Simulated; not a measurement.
Basis-set extrapolation for CH3BClFO (`OB(Cl)CF`) (PBE0-D4/def2-TZVP geometry, frozen core). Multiplicity 1, RHF reference.

```
                      def2-TZVPP   def2-QZVPP
                 HF  -698.309620  -698.333108
    MP2 correlation    -0.939440    -1.020343
CCSD(T) correlation    -1.007561      not run
```

Energies in hartree. Use E(X) = E(∞) + A·exp(−7.88·√X) for Hartree–Fock and E(X) = E(∞) + B·X^(−2.97) for correlation, with X = 3 and 4, and add CCSD(T) minus MP2 of the smaller set to the MP2 limit.

What is the CCSD(T) energy at the basis-set limit?

HF limit: -698.333108 + (-0.023488) × 0.13774 = -698.33634. MP2 limit: -1.020343 + (-0.080903) × 0.74074 = -1.08027. Higher-order term: -1.007561 − (-0.939440) = -0.06812. Total: -699.48473 hartree, 439.9 kJ/mol below CCSD(T)/def2-TZVPP.

Wall-clock times of runs on this molecule (8 atoms): PBE0-D4/def2-TZVPP single point, 3 s; PBE0-D4/def2-TZVP vibrational analysis, 2 min. They ran on 2 threads of Arm Neoverse V2. The hosts were shared, and the program was a development build.
